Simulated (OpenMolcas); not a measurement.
Pa3+ among 6 point charges of -2 e arranged as a trigonal antiprism (D3d), 2.53 Å from the ion, with a polar angle of 56.4° against the regular 54.74°.

```
Program             : OpenMolcas
Method              : SS-CASPT2, IPEA 0.25 Eh, imaginary shift 0.1 Eh (closed shells correlated: 6s 6p)
Basis               : ANO-RCC-VDZP [8s7p5d3f1g]
Scalar Hamiltonian  : DKH2, point nucleus
Active space        : 2 electrons in 7 orbitals (5f)
State averaging     : 2S+1 = 3 even, 21 roots; 2S+1 = 1 even, 28 roots kept (CI in the orbitals of an earlier block)
Spin-orbit coupling : state interaction with AMFI integrals over the reference wave functions
```

Q: What is the spin-free ground state (labels of D3, the rotations of D3d)?

A: 3A2, 1-fold in its orbital part, 100 % from free-ion H terms; it has the highest spin that f2 allows.

Q: Where is the first state of the same spin?

A: 3E at 62.8 cm-1 above the ground state.

Q: What are the lowest two levels with spin-orbit coupling?

A: A 1-fold level A1, then a 2-fold level E 550 cm-1 above it. Their leading multiplicities are 3 (90 %) and 3 (90 %).

Q: What is χT at 300 K, and how does it compare with the textbook value?

A: Hund's rules give f2 the level 3H4 with g = 0.800, so an isolated free-ion multiplet has χT = g² J(J+1) / 8 = 1.600 cm3 K/mol. The computed 0.952 at 300 K differs by -41 %, through the field's splitting, the mixing of terms and any other multiplet in reach.

Roots that are degenerate in the reference are averaged as groups; the widest CASPT2 spread within a group is 490 cm-1 (the 2-fold group of multiplicity 3 near 15400 cm-1 above the lowest state of its run). Shifts and gaps below about the spread of the groups concerned are not significant. Over all roots computed the reference weight is 0.82 to 0.94; the roots of lowest weight are the least certain, and an intruder state may touch them. This is an electrostatic model: the charges have no orbitals. No measured value stands beside these numbers.

Timing: the OpenMolcas run behind this took 12 s of wall time on one thread of Arm Neoverse V2. The command was `OMP_NUM_THREADS=1 MOLCAS_MEM=2252 MOLCAS_PROJECT=a pymolcas a.inp > a.log`. The host was shared with other jobs, which can slow a run.
